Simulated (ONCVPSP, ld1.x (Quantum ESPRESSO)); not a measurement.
Pseudopotentials across the periodic table

Generated with ld1.x 7.5 (TM, RRKJ, ultrasoft, PAW), atompaw 4.2 or ONCVPSP 4.0.1. The cutoff is in Ry: for ld1.x and atompaw files where the sum of valence levels is converged to 10 mRy in a Bessel basis, for ONCV files where the hardest occupied wave has 1 mHa per electron of residual kinetic energy. The error is the largest all-electron minus pseudo excitation energy over each file’s own four to seven test configurations (ionisations up to +4, promotions, holes and added fractions of an electron), all of which were solved. The labels leave out finer settings (local radius, basis sizes, second energies), which also bear on the numbers. Spin-polarised tests are not counted. The rows are a selection from randomly drawn settings: files with unsolved tests, undetermined cutoffs or missed reference levels are left out.

A true bound ghost makes a file unfit for plane-wave use even where its test errors are small: the radial tests pick states by their node count and pass the ghost by.

| element | potential | cutoff (Ry) | largest error (meV) | bound ghosts |
| --- | --- | --- | --- | --- |
| Al | TM, PBE, scalar-relativistic, rc 1.95/2.45/1.80 (spd), local s, core correction yes, reference 3s2 3p1 | 10 | +14 | none |
| Ar | ONCV, PBE, scalar-relativistic, rc 1.00/1.00 (sp), local s, core correction yes, reference 3s2 3p5, qcut 5.2/7.2, projectors 0/3 | 67 | +24 | p |
| Zn | ONCV, LDA (Perdew-Zunger), scalar-relativistic, rc 2.10/2.82 (sp), local smoothed, core correction yes, reference 4s1 4p1, qcut 2.9/4, projectors 2/2 | 14 | -85 | none |
| Ga | TM, revPBE, fully relativistic, rc 1.85/1.95 (sp), local smoothed, core correction yes, reference 4s2 4p1 | 15 | -142 | none |
| Ge | ONCV, PBE, fully relativistic, rc 1.65/2.15/1.05 (spd), local smoothed, core correction no, reference 3d10 4s2 4p2, qcut 4.5/4.4/14.6, projectors 2/1/3 | 173 | +33 | s, p3/2, p1/2 |
| Fr | TM semilocal, PBE, scalar-relativistic, rc 3.75/4.20/4.05 (spd), local s, core correction yes, reference 7s1 7p0 | 6 | -7.3 | d |

**Question.** Fill in the row for S: PAW, PBEsol, scalar-relativistic, rc 1.40/1.35/1.05 (spd), local d, core correction yes, reference 3s2 3p3.

**Answer.** cutoff 18 Ry, largest error -73 meV, bound ghosts: none.

**Question.** Fill in the row for Re: ONCV, PBEsol, fully relativistic, rc 1.55/1.65/1.90 (spd), local smoothed, core correction no, reference 5s2 5p6 5d5 6s2, qcut 8.1/9.2/5.8, projectors 2/1/2.

**Answer.** cutoff 52 Ry, largest error -154 meV, bound ghosts: none.

**Question.** Fill in the row for Er: TM, PW91, non-relativistic, rc 1.50/2.20/2.15 (spd), local s, core correction yes, reference 5s2 5p6 5d1 6s0 6p0.

**Answer.** cutoff 60 Ry, largest error +147 meV, bound ghosts: p.

Time and hardware: 9 timed runs behind this took 2.1 to 8.8 s of wall time each (median 4.6 s), on one thread (processor not recorded).
